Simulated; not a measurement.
The numbers below are computed, except where a source is named.
Species: Cm+. Configuration: [Rn] 5f7 7s2. Level of theory: scalar-relativistic Kohn-Sham, PBEsol, spin-polarised, spherical densities, finite nucleus; open shells are filled with parallel spins first (spin-orbit coupling, left out, can overturn this in heavy ions); Fermi nuclear charge, rms radius 5.8153 fm; hard spherical wall at 6 bohr (a radial shooting solver on a logarithmic mesh with Libxc functionals).

Normalised radial functions P(r) = r R(r), r in bohr:

| r | 6p down | 7s down |
|---|---|---|
| 0.002685 | 0.0120 | 0.0481 |
| 0.003609 | 0.0188 | 0.0521 |
| 0.004853 | 0.0293 | 0.0533 |
| 0.006524 | 0.0447 | 0.0496 |
| 0.008772 | 0.0665 | 0.0386 |
| 0.01179 | 0.0950 | 0.0181 |
| 0.01586 | 0.1281 | -0.0119 |
| 0.02132 | 0.1578 | -0.0468 |
| 0.02889 | 0.1676 | -0.0747 |
| 0.03884 | 0.1323 | -0.0744 |
| 0.05222 | 0.0336 | -0.0305 |
| 0.07021 | -0.1123 | 0.0483 |
| 0.0944 | -0.2236 | 0.1084 |
| 0.1269 | -0.1759 | 0.0744 |
| 0.1706 | 0.0665 | -0.0586 |
| 0.2294 | 0.3041 | -0.1530 |
| 0.3084 | 0.2182 | -0.0514 |
| 0.4147 | -0.2007 | 0.1637 |
| 0.5575 | -0.4752 | 0.1878 |
| 0.7496 | -0.1768 | -0.0822 |
| 1.016 | 0.4862 | -0.3313 |
| 1.366 | 0.8851 | -0.2116 |
| 1.836 | 0.8059 | 0.2041 |
| 2.469 | 0.4699 | 0.5840 |
| 3.319 | 0.1808 | 0.6660 |
| 4.463 | 0.0418 | 0.4133 |
| 6 | 0.0000 | 0.0000 |

6p down: eigenvalue -31.067 eV, 4 radial nodes at r = 0.0562, 0.159, 0.365, 0.816 bohr, <r> = 1.70 bohr, 90 % of the charge inside 2.46 bohr. 7s down: eigenvalue -8.984 eV, 6 radial nodes at r = 0.0142, 0.0591, 0.152, 0.331, 0.696, 1.61 bohr, <r> = 3.19 bohr, 90 % of the charge inside 4.38 bohr.

The calculation behind this took 0.3 s of wall time on one thread (processor not recorded).
